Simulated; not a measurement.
GaEt2Br (C4H10BrGa). Charge 0, multiplicity 1. Geometry r2SCAN-D4/def2-SVP.

```xyz
16

Ga   -0.105    0.003   -0.137
C     1.493    1.141   -0.308
C     1.757    1.727   -1.694
H     2.352    0.541    0.047
H     1.375    1.943    0.446
H     2.656    2.365   -1.699
H     1.906    0.937   -2.448
H     0.911    2.339   -2.044
C    -0.728   -1.102    1.369
C    -2.100   -1.753    1.204
H    -0.692   -0.461    2.270
H     0.057   -1.866    1.532
H    -2.366   -2.367    2.082
H    -2.894   -1.001    1.073
H    -2.137   -2.405    0.318
Br   -1.482   -0.041   -2.012
```

B3LYP takes the VWN-RPA correlation.

(1) Estimate the orbital energies around the gap (eV) with HF/STO-3G, PBE-D4/def2-SVP, PBE-D4/def2-TZVP, B3LYP-D4/def2-TZVP, PBE0-D4/def2-SVP.

## Answers

(1) 
| orbital | HF/STO-3G | PBE-D4/def2-SVP | PBE-D4/def2-TZVP | B3LYP-D4/def2-TZVP | PBE0-D4/def2-SVP |
| --- | --- | --- | --- | --- | --- |
| HOMO−5 | -8.99 | -8.29 | -8.40 | -9.65 | -9.78 |
| HOMO−4 | -8.89 | -8.18 | -8.29 | -9.53 | -9.66 |
| HOMO−3 | -8.35 | -7.04 | -7.13 | -8.10 | -8.29 |
| HOMO−2 | -8.18 | -6.73 | -6.88 | -7.86 | -8.05 |
| HOMO−1 | -7.39 | -6.70 | -6.83 | -7.85 | -8.01 |
| HOMO | -7.33 | -6.02 | -6.14 | -7.10 | -7.26 |
| LUMO | 4.82 | -1.63 | -1.73 | -1.21 | -0.88 |
| LUMO+1 | 8.82 | -0.56 | -0.82 | -0.30 | 0.28 |
| LUMO+2 | 11.29 | 0.73 | 0.35 | 0.83 | 1.51 |
| LUMO+3 | 15.85 | 1.22 | 0.67 | 1.12 | 2.06 |
| LUMO+4 | 17.16 | 1.49 | 0.99 | 1.52 | 2.42 |
| LUMO+5 | 17.17 | 2.11 | 1.50 | 1.99 | 3.02 |

Run times: 5 timed runs behind this (inputs of 16 atoms) needed 1.2 to 14 s of wall time each (median 6 s), on 2 threads of AMD EPYC 7R13, plus one NVIDIA H100 GPU for 2 of the runs. Among them: PBE-D4/def2-SVP single point, 3.4 s on 2 threads; B3LYP-D4/def2-TZVP single point, 14 s on one NVIDIA H100 GPU, with 2 threads. This isn't a like-for-like benchmark. The hosts and some GPUs were shared, and the program was a development build.
